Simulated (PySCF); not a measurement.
Finite-field polarisability of Ga+ (gallium, charge +1)

[Ar] 3d10 4s2, closed-shell 1S. Computed with PySCF 2.14 in aug-cc-pVQZ-PP with ECP10MDF (7s6p5d3f2g, 89 functions), with a scalar-relativistic core potential. Frozen: 3s2 3p6 3d10. Energy changes in a uniform field (μhartree):

| axis | F (au) | HF | MP2 | CCSD | CCSD(T) |
| --- | --- | --- | --- | --- | --- |
| x | 0.0031 | -101.846 | -98.590 | -96.142 | -96.142 |
| x | 0.0062 | -407.480 | -394.453 | -384.666 | -384.666 |

Question: Derive α along x at CCSD(T) from the two fields.

Answer: With ΔE = −αF²/2 − γF⁴/24, α = −(16 ΔE(F) − ΔE(2F))/(6F²) = 20.01 bohr³.

Question: And the mean polarisability at each level?

Answer: HF 21.19, MP2 20.52, CCSD 20.01, CCSD(T) 20.01 bohr³.
